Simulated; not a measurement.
Which is lower?

The two ends of one reaction step of C$_{3}$H$_{15}$NOSi, closed shell (PBE0-D4/def2-TZVP).

A:

```json
{"atom": "Si1", "x (Å)": "-0.5117", "y (Å)": "-0.0286", "z (Å)": "-0.6192"}
{"atom": "H2", "x (Å)": "0.8891", "y (Å)": "-0.5125", "z (Å)": "3.7331"}
{"atom": "C3", "x (Å)": "-1.8680", "y (Å)": "-0.1509", "z (Å)": "-1.9074"}
{"atom": "C4", "x (Å)": "-1.0086", "y (Å)": "1.1799", "z (Å)": "0.7120"}
{"atom": "C5", "x (Å)": "-0.1323", "y (Å)": "-1.7172", "z (Å)": "0.0727"}
{"atom": "H6", "x (Å)": "2.1333", "y (Å)": "0.4996", "z (Å)": "0.2741"}
{"atom": "N7", "x (Å)": "0.9976", "y (Å)": "0.5765", "z (Å)": "-1.2871"}
{"atom": "H8", "x (Å)": "1.3142", "y (Å)": "-0.3300", "z (Å)": "3.1436"}
{"atom": "O9", "x (Å)": "2.5869", "y (Å)": "0.3378", "z (Å)": "1.1251"}
{"atom": "H10", "x (Å)": "-1.5874", "y (Å)": "-0.8306", "z (Å)": "-2.7169"}
{"atom": "H11", "x (Å)": "-2.7947", "y (Å)": "-0.5280", "z (Å)": "-1.4647"}
{"atom": "H12", "x (Å)": "-2.0862", "y (Å)": "0.8249", "z (Å)": "-2.3504"}
{"atom": "H13", "x (Å)": "-1.9321", "y (Å)": "0.8617", "z (Å)": "1.2028"}
{"atom": "H14", "x (Å)": "-1.1824", "y (Å)": "2.1791", "z (Å)": "0.3020"}
{"atom": "H15", "x (Å)": "-0.2253", "y (Å)": "1.2500", "z (Å)": "1.4702"}
{"atom": "H16", "x (Å)": "0.1842", "y (Å)": "-2.4088", "z (Å)": "-0.7135"}
{"atom": "H17", "x (Å)": "-1.0159", "y (Å)": "-2.1474", "z (Å)": "0.5516"}
{"atom": "H18", "x (Å)": "0.6656", "y (Å)": "-1.6570", "z (Å)": "0.8164"}
{"atom": "H19", "x (Å)": "0.9761", "y (Å)": "1.5158", "z (Å)": "-1.6613"}
{"atom": "H20", "x (Å)": "1.4600", "y (Å)": "-0.0222", "z (Å)": "-1.9588"}
{"atom": "H21", "x (Å)": "3.1375", "y (Å)": "1.1079", "z (Å)": "1.2762"}
```

B:

```json
{"atom": "Si1", "x (Å)": "-0.6491", "y (Å)": "-0.8181", "z (Å)": "0.2967"}
{"atom": "H2", "x (Å)": "0.7456", "y (Å)": "-1.2286", "z (Å)": "0.6861"}
{"atom": "C3", "x (Å)": "-0.7638", "y (Å)": "-0.8156", "z (Å)": "-1.5629"}
{"atom": "C4", "x (Å)": "-0.9550", "y (Å)": "0.8969", "z (Å)": "0.9835"}
{"atom": "C5", "x (Å)": "-1.8146", "y (Å)": "-2.0610", "z (Å)": "1.0749"}
{"atom": "H6", "x (Å)": "2.2071", "y (Å)": "1.6139", "z (Å)": "-0.8120"}
{"atom": "N7", "x (Å)": "1.7513", "y (Å)": "1.7379", "z (Å)": "-1.7129"}
{"atom": "H8", "x (Å)": "2.0552", "y (Å)": "0.0494", "z (Å)": "1.0225"}
{"atom": "O9", "x (Å)": "2.6627", "y (Å)": "0.7934", "z (Å)": "1.1203"}
{"atom": "H10", "x (Å)": "-0.5119", "y (Å)": "-1.7925", "z (Å)": "-1.9829"}
{"atom": "H11", "x (Å)": "-1.7765", "y (Å)": "-0.5594", "z (Å)": "-1.8877"}
{"atom": "H12", "x (Å)": "-0.0712", "y (Å)": "-0.0668", "z (Å)": "-1.9595"}
{"atom": "H13", "x (Å)": "-1.9742", "y (Å)": "1.2229", "z (Å)": "0.7579"}
{"atom": "H14", "x (Å)": "-0.2664", "y (Å)": "1.6122", "z (Å)": "0.5279"}
{"atom": "H15", "x (Å)": "-0.8292", "y (Å)": "0.9286", "z (Å)": "2.0691"}
{"atom": "H16", "x (Å)": "-1.6155", "y (Å)": "-3.0709", "z (Å)": "0.7078"}
{"atom": "H17", "x (Å)": "-2.8536", "y (Å)": "-1.8173", "z (Å)": "0.8354"}
{"atom": "H18", "x (Å)": "-1.7156", "y (Å)": "-2.0731", "z (Å)": "2.1632"}
{"atom": "H19", "x (Å)": "1.5684", "y (Å)": "2.7275", "z (Å)": "-1.8261"}
{"atom": "H20", "x (Å)": "2.4259", "y (Å)": "1.4837", "z (Å)": "-2.4243"}
{"atom": "H21", "x (Å)": "2.3805", "y (Å)": "1.2369", "z (Å)": "1.9233"}
```

Computed with an electronic-structure code (basis: def2-TZVPP); correlated methods freeze the cores. B3LYP uses VWN-RPA correlation.

(1) Which structure is lower at CCSD(T), and by how much? (To be estimated.)

The T1 diagnostic stays at or below 0.010.

Results:

(1) The calculation gives: A, by 8.23 kcal/mol (electronic energy, against the other). By their contacts, A is a complex of C₃H₁₁NSi (C[Si](C)(C)N) + H₂O + H₂ and B is a complex of C₃H₁₀Si (C[SiH](C)C) + H₂O + NH₃.

All methods give the same order:

```csv
method,E(B) − E(A) (kcal/mol)
SPW92,8.77
PBE-D4,7.92
BLYP-D4,9.13
r2SCAN-D4,9.25
B97M-V,7.00
PBE0-D4,7.81
B3LYP-D4,8.66
r2SCAN0-D4,8.84
BHLYP-D4,8.29
CAM-B3LYP-D4,8.51
wB97X-V,8.26
wB97M-V,8.75
B2PLYP,7.88
PBE-QIDH,8.31
RPA on PBE,7.68
HF,5.27
MP2,9.95
CCSD,7.55
CCSD(T),8.23
```

For scale, one of the runs: CCSD(T)/def2-TZVPP, 407 basis functions, launched by `dft run in.yaml --threads 4 --pin off --events-out ev --progress --plain --max-ram 66560MiB --backend cuda --devices 0, --max-vram 37GiB`. The run took 26 s on 4 CPU threads of an AMD EPYC 7R13 and a share of one NVIDIA H100 (shared host), with 0.88 GiB of host memory at its peak.
